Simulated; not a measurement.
Reactions of `OC=C(O)[CH2][AlH2]`.

Isolated molecules relaxed with PBE0-D4/def2-TZVP; ΔE leaves out vibrations. CCSD(T)/CBS is the MP2 limit (def2-TZVPP, def2-QZVPP) plus CCSD(T) − MP2 in def2-TZVPP, frozen cores. This one scheme is used for every species, atoms too. Double bonds are as drawn, so ΔE can hold a change between cis and trans. No spin–orbit coupling; open shells (•) take unrestricted orbitals. Spin–orbit coupling would lower the free atoms: a little for Al, C, O. One conformer a species, not always the lowest. Close contacts that the SMILES don't draw, and that count in the energies: O···Al 2.06 Å in `C[CH]([AlH2])OC=O`.

Question: Order these by ΔE at CCSD(T)/CBS, lowest first. (Best estimate.)
A. `O/C=C(/O)[CH2][AlH2]` + NH₃ → `N/C(O)=C\O` + `[CH3][AlH2]`
B. `O/C=C(/O)[CH2][AlH2]` → `C[CH]([AlH2])OC=O`
C. `O/C=C(/O)[CH2][AlH2]` → Al• + 3 C• + 7 H• + 2 O•
D. `O/C=C(/O)[CH2][AlH2]` + H–F → `O/C=C(\O)F` + `[CH3][AlH2]`
E. `O/C=C(/O)[CH2][AlH2]` → `C[O][Al]1[CH2]C[O]1`

Answer: E (-294.8 kJ/mol), B (-49.0 kJ/mol), A (+20.7 kJ/mol), D (+50.1 kJ/mol), C (+4880.1 kJ/mol).

Largest T1 diagnostic: 0.018, for Al•.

Wall-clock times of runs on species here (2 to 13 atoms): PBE0-D4/def2-TZVPP single point (8 runs), 0.15 to 5.5 s each; CCSD(T)/def2-TZVPP single point (8 runs), 0.25 s to 12 min each. They ran on 2 to 4 threads of various AMD EPYC, Arm Neoverse and Intel Xeon processors (where recorded). Some hosts were shared, so the times are rough. The program was a development build.
